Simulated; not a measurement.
The numbers below are computed, except where a source is named.
Q: Rf14+, 90 electrons, occupied as [Rn] 6d2 7s2 (not the ground configuration). Code: a radial shooting solver on a logarithmic mesh with Libxc functionals. Model: scalar-relativistic Kohn-Sham, LDA (Slater exchange, Perdew-Wang correlation), spin-polarised, spherical densities, point nucleus; open shells are filled with parallel spins first (spin-orbit coupling, left out, can overturn this in heavy ions). Some entries of the table are withheld. Estimate them.

orbital  occ.  eigenvalue (hartree)  <r^2> (bohr^2)  <1/r> (bohr^-1)
1s up       1             -5826.696       0.0001799            158.2
1s down     1             -5826.696       0.0001799            158.2
2s up       1             -1155.666        0.002646            37.26
2s down     1             -1155.659        0.002646            37.26
2p up       3             -910.0006        0.002579            28.34
2p down     3             -909.9944        0.002579            28.34
3s up       1             -312.7825         0.01707            13.48
3s down     1             -312.7785         0.01707            13.48
3p up       3             -246.5188         0.01950            11.04
3p down     3             -246.5147         0.01950            11.04
3d up       5             -200.4972         0.01646            10.07
3d down     5             -200.4916         0.01646            10.07
4s up       1             -94.75821         0.07671            5.915
4s down     1             -94.75195         0.07671            5.915
4p up       3             -73.22093         0.09361            4.972
4p down     3             -73.21471         0.09360            4.972
4d up       5             -55.67573          0.1007            4.479
4d down     5             -55.66860          0.1007            4.479
4f up       7             -38.46774         0.09279            4.144
4f down     7             -38.46075         0.09278            4.144
5s up       1             -31.98487          0.2969            2.810
5s down     1             -31.97035          0.2969            2.810
5p up       3             -24.72928          0.3787            2.385
5p down     3             -24.71478          0.3786            2.385
5d up       5             -18.26045          0.4695            2.079
5d down     5             -18.24424          0.4689            2.079
6s up       1             -13.03039           1.040            1.428
6s down     1             -12.98391           1.036            1.432
6p up       3             -10.50722           1.359            1.218
6p down     3             -10.44665           1.356            1.221
6d up       2              -8.12797           1.809            1.042
6d down     0              -8.06252           1.813            1.042
7s up       1                   (1)           3.089           0.8111
7s down     1                   (2)           3.113           0.8060
7p up       0              -5.75471           3.939           0.7115
7p down     0              -5.72489           3.971           0.7072
7d up       0                   (3)             (4)           0.6230
7d down     0                   (5)             (6)           0.6202

A: 
(1) 7s up eigenvalue (hartree): -6.79354
(2) 7s down eigenvalue (hartree): -6.75068
(3) 7d up eigenvalue (hartree): -4.70063
(4) 7d up <r^2> (bohr^2): 5.169
(5) 7d down eigenvalue (hartree): -4.68047
(6) 7d down <r^2> (bohr^2): 5.210

The run behind this needed 0.44 s of wall time on one thread (processor not recorded).
